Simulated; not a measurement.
Species: Th16+. Configuration: [Xe] 4f14 5d6. All-electron calculation, scalar-relativistic Kohn-Sham, SCAN, spin-polarised, spherical densities, finite nucleus; open shells are filled with parallel spins first (spin-orbit coupling, left out, can overturn this in heavy ions); meta-GGA in the generalised Kohn-Sham scheme; Fermi nuclear charge, rms radius 5.7848 fm. Program: a radial shooting solver on a logarithmic mesh with Libxc functionals.

X-ray form factor f0, the Fourier transform of the density (f0(0) = 74):

sin(theta)/lambda (1/angstrom)  f0 (electrons)
0.05                                    73.723
0.1                                     72.905
0.15                                    71.585
0.2                                     69.821
0.25                                    67.691
0.3                                     65.279
0.4                                     59.962
0.5                                     54.507
0.6                                     49.370
0.8                                     40.811
1                                       34.376
1.25                                    28.187
1.5                                     23.327
2                                       17.024

The run behind this took 0.33 s of wall time on one thread (processor not recorded).
